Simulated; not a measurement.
Program: an electronic-structure code. Geometries: PBE0-D4/def2-TZVP. ΔE: electronic, gas phase. CBS: MP2 limit from def2 TZ/QZ plus the TZ coupled-cluster correction, frozen cores. This one scheme is used for every species. DFT in def2-TZVPP. B3LYP here is the variant with VWN-RPA as its local correlation; programs differ in this. Each species was taken in one conformer, which may not be the lowest.

`[F][Al]([SiH3])[SH]` + `CN[SiH2]O` → `CN([SiH3])[SiH2]O` + `[F][AlH][SH]`  (cleavage of the Si–Al bond)

| level | ΔE (kJ/mol) | difference from CCSD(T)/CBS |
| --- | --- | --- |
| PBE-D4 | -21.7 | 21.2 |
| r2SCAN-D4 | -35.2 | 7.7 |
| B3LYP-D4 | -40.3 | 2.6 |
| ωB97X-V | -39.5 | 3.4 |
| ωB97M-V | -46.5 | -3.6 |
| B2PLYP | -40.4 | 2.5 |
| PBE | -16.1 | 26.8 |
| PBE0 | -22.6 | 20.3 |
| HF/def2-TZVPP | -47.2 | -4.3 |
| MP2/def2-TZVPP | -52.8 | -9.9 |
| SCS-MP2/def2-TZVPP | -52.5 | -9.6 |
| CCSD/def2-TZVPP | -42.7 | 0.2 |
| CCSD(T)/def2-TZVPP | -42.7 | 0.2 |
| MP2/def2-QZVPP | -53.6 | -10.7 |
| SCS-MP2/def2-QZVPP | -53.1 | -10.2 |
| MP2/CBS(def2) | -53.0 | -10.1 |
| CCSD(T)/CBS | -42.9 | 0 |

Largest T1 diagnostic among the species: 0.013.

The D4 term adds −8.9 kJ/mol with B3LYP and −4.7 kJ/mol with PBE0; it sums over pairs of atoms, weighted by their polarisabilities, and B3LYP, whose exchange is more repulsive, gets the larger term. From PBE to PBE0 (25 % exact exchange), in def2-TZVPP and without D4, ΔE moves by −6.5 kJ/mol.

CCSD(T)/CBS has its own doubt, a few kJ/mol and more with outer-core shells, so smaller differences from it don't rank the levels.

Wall-clock times of runs on species here (5 to 14 atoms): PBE-D4/def2-TZVPP single point (4 runs), 0.95 to 7 s each on 2 threads, plus one NVIDIA H100 GPU for one of the runs; CCSD(T)/def2-QZVPP single point, 4.3 min on 2 threads. They ran on various AMD EPYC and Arm Neoverse processors (where recorded). Some hosts and some GPUs were shared, so the times are rough. The program was a development build.
